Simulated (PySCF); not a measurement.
Several species in one continuum solvent.

Computed with PySCF at PBE0/pcSseg-1, non-relativistic, each on one gas-phase PBE0-D3(BJ)/def2-SVP geometry that isn't relaxed in the solvent. The solvent is an IEF-PCM continuum (Bondi radii, 1.10 Å for H, scaled by 1.2). Specific hydrogen bonds and non-electrostatic terms are outside this model.

Problem. Order them by E(solvent) − E(gas) in dichloromethane (ε = 8.93), most negative first (kcal/mol).
A. `[CH3:1][CH:2]([O:3][CH2:4][F:5])[O:6][CH2:7][F:8]` with C1–C2–O3–C4 -178°, C2–O3–C4–F5 -61°, C1–C2–O6–C7 -112°, C2–O6–C7–F8 73°
B. `ClB(Cl)C1=CCc2ccccc21`
C. `[CH3:1][O:2][C@@H:3]([F:4])[C@@H:5]([F:6])[O:7][CH3:8]` with C1–O2–C3–F4 72°, O2–C3–C5–F6 59°, C3–C5–O7–C8 170°
D. `[CH3:1][O:2][C:3]([F:4])([CH2:5][F:6])[O:7][CH3:8]` with C1–O2–C3–F4 -54°, O2–C3–C5–F6 -63°, O2–C3–O7–C8 51°
E. `[CH3:1][O:2][CH2:3][C:4]([F:5])([F:6])[O:7][CH3:8]` with C1–O2–C3–C4 -77°, O2–C3–C4–F5 -49°, C3–C4–O7–C8 179°

Solution. C (-5.5), A (-5.0), E (-4.3), D (-4.0), B (-3.7).

```tsv
SMILES	charge	ΔE (kcal/mol)	polarisation term (kcal/mol)	HOMO shift (eV)	dipole gas (D)	dipole solvent (D)	atoms
CO[C@@H](F)[C@@H](F)OC	0	-5.5	-6.0	+0.01	0.02	0.02	16
CC(OCF)OCF	0	-5.0	-5.5	+0.07	1.10	1.35	16
COCC(F)(F)OC	0	-4.3	-4.7	-0.06	1.74	2.10	16
COC(F)(CF)OC	0	-4.0	-4.3	0.00	1.38	1.57	16
ClB(Cl)C1=CCc2ccccc21	0	-3.7	-4.3	+0.04	2.85	3.75	19
```

The polarisation term is half the interaction of the solute with the induced surface charges.

Run times: 10 timed runs behind this (PBE0/pcSseg-1 NMR shielding; inputs of 16 to 19 atoms) took 17 to 72 s of wall time each (median 22 s), on one thread of various Arm Neoverse processors. The hosts were shared, so the times are rough.
